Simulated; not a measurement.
Reaction (ligand exchange at the Si–C bond): `CC(F)[SiH2][CH2][InH2]` + NH₃ → `CC(F)[SiH2]N` + `[CH3][InH2]`

Program: an electronic-structure code. Geometries: PBE0-D4/def2-TZVP. ΔE: electronic, gas phase. CBS: MP2 limit from def2 TZ/QZ plus the TZ coupled-cluster correction, frozen cores. This one scheme is used for every species. DFT in def2-TZVPP. B3LYP here is the variant with VWN-RPA as its local correlation; programs differ in this. Elements past krypton have def2 core potentials. For In outer-core shells are correlated without core-valence functions, which leaves a few kJ/mol of doubt a bond. One conformer a species, not always the lowest. Close contacts that the SMILES don't draw, and that count in the energies: In···F 2.49 Å in `CC(F)[SiH2][CH2][InH2]`.

CCSD(T)/CBS gives +7.3 kJ/mol.

Q: Another level gave -8.3 kJ/mol. Which?
A. r2SCAN/def2-TZVPP
B. B3LYP/def2-TZVPP
C. HF/def2-TZVPP
D. PBE/def2-TZVPP

A: D. PBE -8.3, r2SCAN -1.2, HF/def2-TZVPP -28.6, B3LYP -20.5 kJ/mol.

Largest T1 diagnostic among the species: 0.013.

The D4 term adds +14.4 kJ/mol with B3LYP and +8.1 kJ/mol with PBE0; it sums over pairs of atoms, weighted by their polarisabilities, and B3LYP, whose exchange is more repulsive, gets the larger term. In def2-TZVPP, CCSD(T) changes the Hartree–Fock value by +30.9 kJ/mol (the triples alone add +5.3 kJ/mol) and MP2 changes it by +31.4 kJ/mol.

CCSD(T)/CBS has its own doubt, a few kJ/mol and more with outer-core shells, so smaller differences from it don't rank the levels.

Wall-clock times of runs on species here (4 to 16 atoms): PBE0-D4/def2-TZVPP single point (4 runs), 0.46 to 3.5 s each on 2 to 4 threads, plus one NVIDIA H100 GPU for one of the runs; PBE0-D4/def2-TZVP vibrational analysis (3 runs), 7.5 s to 1.9 min each on 2 threads, plus one NVIDIA H100 GPU for one of the runs. They ran on AMD EPYC 7R13 or Arm Neoverse V1 (where recorded). Some hosts and some GPUs were shared, so the times are rough. The program was a development build.
